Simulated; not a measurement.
The numbers below are computed, except where a source is named.
Problem. Spin polarisation of the 6p3 shell in Bi. Start: [Hg] 6p(up 1.5, down 1.5); electrons of 6p are moved from spin down to spin up, other shells keep equal spins. Level of theory: scalar-relativistic Kohn-Sham, r2SCAN, spin-polarised, spherical densities, finite nucleus; meta-GGA in the generalised Kohn-Sham scheme; Fermi nuclear charge, rms radius of each element as measured or else 0.836 A^(1/3) + 0.57 fm (a radial shooting solver on a logarithmic mesh with Libxc functionals). Estimate the energy gained and the exchange splitting at a moment of 3 Bohr magnetons.

Solution. At moment 3 the spin-polarisation energy is -1.999 eV and the 6p exchange splitting 2.986 eV, that is 0.995 eV per Bohr magneton; E = -I m^2/4 would give I = 0.888 eV.

Run times: two timed runs behind this took 0.27 s of wall time each, on one thread (processor not recorded).
